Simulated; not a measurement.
Reaction (formal exchange of groups at the Si–H bond): `C=[N][AlH][SiH3]` + `FC(F)(F)Br` → `C=[N][AlH][SiH2]Br` + `FC(F)F`

Program: an electronic-structure code. Geometries: PBE0-D4/def2-TZVP. ΔE: electronic, gas phase. CCSD(T)/CBS is the MP2 limit (def2-TZVPP, def2-QZVPP) plus CCSD(T) − MP2 in def2-TZVPP, frozen cores. This one scheme is used for every species. Functionals use def2-TZVPP. B3LYP here is the variant with VWN-RPA as its local correlation; programs differ in this. For Br outer-core shells are correlated without core-valence functions, which leaves a few kJ/mol of doubt a bond. Scalar relativity is left out up to krypton. One conformer a species, not always the lowest.

```json
{"level": "B3LYP-D4", "ΔE (kJ/mol)": "-166.2"}
{"level": "CAM-B3LYP-D4", "ΔE (kJ/mol)": "-166.1"}
{"level": "PBE0", "ΔE (kJ/mol)": "-164.9"}
{"level": "HF/CBS(def2)", "ΔE (kJ/mol)": "-189.6"}
```

(1) What does CCSD(T)/CBS give? (Best estimate.)

Largest T1 diagnostic among the species: 0.015.

Results:

(1) The calculation gave: -173.7 kJ/mol. The listed levels differ from it by 7.5, 7.6, 8.8, -15.9 kJ/mol.

From r2SCAN to r2SCAN0 (25 % exact exchange), in def2-TZVPP and without D4, ΔE moves by −9.6 kJ/mol. In def2-TZVPP, CCSD(T) changes the Hartree–Fock value by +21.3 kJ/mol (the triples alone add +3.9 kJ/mol) and MP2 changes it by +13.9 kJ/mol. Leaving LDA and LC-ωPBE aside and taking each functional with its dispersion term where it has one, the values, not all of them listed here, spread over 27.2 kJ/mol, from BHLYP-D4 to revPBE-D4. LDA lies +7.3 kJ/mol from PBE without D4.

CCSD(T)/CBS has its own doubt, a few kJ/mol and more with outer-core shells, so smaller differences from it don't rank the levels.

Wall-clock times of runs on species here (5 to 10 atoms): revPBE-D4/def2-TZVPP single point (4 runs), 0.6 to 2.7 s each; BHLYP-D4/def2-TZVPP single point (4 runs), 0.65 to 4.6 s each; MP2/def2-QZVPP single point (2 runs), 20 to 31 s each; PBE0-D4/def2-TZVP vibrational analysis (4 runs), 11 s to 3.6 min each. They ran on 2 to 4 threads of Arm Neoverse V2 or Intel Xeon 6975P-C (where recorded). Some hosts were shared, so the times are rough. The program was a development build.
